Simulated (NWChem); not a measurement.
```json
[
 {"": "A", "SMILES": "[OH][AlH][I]", "formula": "AlH2OI", "geometry optimised at": "PBE0/def2-SVP"},
 {"": "B", "SMILES": "[OH][AlH][Cl]", "formula": "AlH2OCl", "geometry optimised at": "PBE0/def2-SVP"},
 {"": "C", "SMILES": "[F][Sr][F]", "formula": "SrF2", "geometry optimised at": "PBE0/def2-SVP"},
 {"": "D", "SMILES": "[Br][AlH][OH]", "formula": "AlH2OBr", "geometry optimised at": "PBE0/def2-SVP"}
]
```

Problem. Rank by vertical ionisation energy (ΔSCF), lowest first, as NWChem gives it at PBE/def2-SVP; def2 core potentials past Kr. Flexible species stand in one conformer each, which need not be the lowest.

Solution. A (9.81 eV), C (10.18 eV), D (10.45 eV), B (10.84 eV)
